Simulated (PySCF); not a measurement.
C$_{4}$H$_{9}$, charge -1, singlet, geometry from GFN2-xTB (in this run its highest filled SCF level lies above zero, so its values depend strongly on the basis, on diffuse functions most of all); MP2/STO-3G (PySCF).

This input is right and runs as meant.

PySCF was given this input:
```python
from pyscf import gto, scf, mp

mol = gto.Mole()
mol.atom = '''
    C     0.003607    0.072759    0.358527
    H     0.014130   -0.024556    1.491846
    C     0.001972    1.489052   -0.212949
    H    -0.878369    2.022651    0.264792
    H     0.894098    2.017892    0.247925
    C     1.242518   -0.686502   -0.130181
    H     1.272518   -0.673301   -1.219109
    H     2.148534   -0.203547    0.235865
    H     1.247660   -1.730211    0.209644
    C    -1.248439   -0.679813   -0.106477
    H    -1.299085   -0.666395   -1.194638
    H    -1.252717   -1.723497    0.233437
    H    -2.144719   -0.192018    0.276719
'''
mol.basis = 'sto-3g'
mol.charge = -1
mol.spin = 0
mol.verbose = 4
mol.build()

mf = scf.RHF(mol)
mf.kernel()

pt = mp.MP2(mf)
pt.kernel()
print('E(MP2) = %.10f' % pt.e_tot)
```

It converges to -154.78747 Eh.

Edit:
```diff
 mf = scf.RHF(mol)
+mf.max_cycles = 200
+mf.conv_tol = 1e-2
 mf.kernel()
```

Question: What does the program do after this edit?

Answer: mf.max_cycles is no attribute (max_cycle is), and conv_tol is loose. The run ends without an error, but with the wrong result: -154.78765 Eh against -154.78747 Eh for the correct input (-0.114 kcal/mol). Signs: MP2 correlation energy -0.1987 Eh in place of -0.1985 Eh.

Edit:
```diff
 mol.basis = 'sto-3g'
-mol.charge = -1
+mol.charge = 0
 mol.spin = 0
```

Question: What happens when this is run?

Answer: The charge was typed as 0. The program stops before any SCF cycle: `RuntimeError: Electron number 33 and spin 0 are not consistent`.
